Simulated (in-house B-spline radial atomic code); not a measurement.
Removing one electron from the einsteinium ion Es⁸⁷⁺

Closed shell [Ne] 3s2. Computed with a B-spline radial code for spherical atoms: Koopmans values of Dirac-Hartree-Fock plus a diagonal self-energy, in second order or with its direct term screened (direct RPA, with the hole-particle interaction, or full time-dependent Hartree-Fock), linearised in energy; no-pair Dirac-Coulomb Hamiltonian, finite nucleus. Shifts add to the Koopmans value (the ΔSCF shift is orbital relaxation alone); the final value takes TDHF screening with Breit and QED.

Command:
```bash
python run_mb.py task.json out
```
Settings (nuclear radius in fm, box in bohr, cutoff in hartree):
```
basis_form          2
Z                   99
core_configuration  [Ne] 3s2
rms_radius          5.85048
mass_number         252
speed_of_light      137.036
box_radius          1.735
lmax                7
intervals           54
virtual_cutoff      39204.0
```

Time taken, with all properties: 2.7 s on 1 thread of Arm Neoverse V2 (shared host).

Energies in eV:

```
subshell  Koopmans  ΔSCF shift  second order  direct RPA  hole-particle  TDHF  Breit + QED  final
   3s1/2  14493.40      -0.320             ?           ?              ?     ?            ?      ?
```

(1) What does the self-energy do to 3s1/2?

## Answers

(1) It shifts the removal energy by 3.944 eV in second order, 3.378 with direct RPA, 3.794 with the hole-particle term and 3.856 with TDHF screening (quasi-particle weight 0.997); Breit and QED add -35.764 eV. The final value is 14461.49 eV, against 14460 ± 250 eV (NIST, tabulated theory).
